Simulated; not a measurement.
Cost and result for the atomization energy of `N[Si@H](Cl)/C=C\[Si@@H](N)Cl` (16 atoms, 15 bonds).

Z-matrix (Å, degrees):
```
Si
Cl 1 2.087
C 1 1.865 2 105.4
N 1 1.696 2 114.3 3 -127.2
H 1 1.480 2 105.4 3 115.0
C 3 1.337 1 131.4 2 -88.6
H 3 1.093 1 112.0 2 91.7
H 4 1.009 1 118.2 2 57.8
H 4 1.007 1 119.5 2 -86.3
Si 6 1.855 3 128.0 1 3.1
H 6 1.091 3 117.6 1 -179.1
N 10 1.709 6 109.8 3 26.6
Cl 10 2.072 6 105.3 3 150.2
H 10 1.480 6 114.9 3 -94.7
H 12 1.009 10 119.0 6 -173.9
H 12 1.011 10 119.2 6 45.8
```

The species carries charge 0 and has multiplicity 1. The geometry is a stationary point of PBE0-D4/def2-TZVP. It is one conformer, not always the lowest. Program: an electronic-structure code. All runs use 3 threads of an AMD EPYC 7R13 on a shared host and a share of an NVIDIA H100 80 GB. Times are those of one run each, without the atoms' runs, and a repeat can differ threefold. Electronic energies, without spin–orbit coupling; frozen cores. CCSD(T)/CBS adds CCSD(T) − MP2 in def2-TZVPP to the MP2 limit, and its time is that of the two runs behind it. T1 = 0.011; the RHF reference is unstable towards UHF. B3LYP takes the VWN-RPA correlation (the form of Gaussian; ORCA's B3LYP/G).

CCSD(T)/CBS is a level of theory with its own doubt, some kJ/mol a heavy atom from the limit and from the frozen cores, so smaller differences don't rank the functionals.

| level | functions | wall time |
| --- | --- | --- |
| PBE-QIDH/def2-TZVPP | 404 | 11 s |
| B2PLYP/def2-TZVPP | 404 | 11 s |
| CCSD(T)/def2-SVP | 168 | 12 s |
| B3LYP-D4/def2-TZVPP (with forces) | 404 | 15 s |
| r2SCANh-D4/def2-TZVPP | 404 | 17 s |
| MP2/def2-QZVPP | 748 | 18 s |
| B97M-V/def2-TZVPP | 404 | 20 s |
| r2SCAN-D4/def2-TZVPP (with forces) | 404 | 21 s |
| CCSD(T)/def2-TZVPP | 404 | 29 s |
| ωB97M-V/def2-TZVPP (with forces) | 404 | 31 s |
| PBE-D4/def2-TZVPP (with forces) | 404 | 38 s |
| BLYP-D4/def2-TZVPP | 404 | 40 s |
| CCSD(T)/CBS(def2) | – | 46 s |

Problem. What atomization energy does each give, and how far from CCSD(T)/CBS? (Estimate.)

Solution. The calculation gave: 
```
                             level  atomization (kJ/mol)  difference from CCSD(T)/CBS  per bond
               PBE-QIDH/def2-TZVPP                5877.4                        -49.1      -3.3
                 B2PLYP/def2-TZVPP                5839.5                        -87.0      -5.8
                  CCSD(T)/def2-SVP                5477.5                       -449.0     -29.9
 B3LYP-D4/def2-TZVPP (with forces)                5923.3                         -3.2      -0.2
             r2SCANh-D4/def2-TZVPP                5889.1                        -37.4      -2.5
                    MP2/def2-QZVPP                5961.4                         34.9       2.3
                 B97M-V/def2-TZVPP                5947.9                         21.4       1.4
r2SCAN-D4/def2-TZVPP (with forces)                5924.5                         -2.0      -0.1
                CCSD(T)/def2-TZVPP                5737.1                       -189.4     -12.6
  ωB97M-V/def2-TZVPP (with forces)                5958.7                         32.2       2.1
   PBE-D4/def2-TZVPP (with forces)                6027.8                        101.3       6.8
                BLYP-D4/def2-TZVPP                5911.3                        -15.2      -1.0
                 CCSD(T)/CBS(def2)                5926.5                          0.0       0.0
```

Leaving LDA and LC-ωPBE aside and taking each functional with its dispersion term where it has one, the values, not all of them listed here, spread over 259.6 kJ/mol, from BHLYP-D4 to PBE-D4. LDA lies +777.7 kJ/mol from PBE without D4, its usual overbinding. From PBE to PBE0 (25 % exact exchange), in def2-TZVPP and without D4, the atomization energy moves by −89.0 kJ/mol: exact exchange takes away binding that semilocal exchange gives to molecules. In def2-TZVPP, CCSD(T) changes the Hartree–Fock value by +1495.5 kJ/mol (the triples alone add +99.7 kJ/mol) and MP2 changes it by +1607.3 kJ/mol; breaking electron pairs costs correlation energy, which Hartree–Fock lacks.
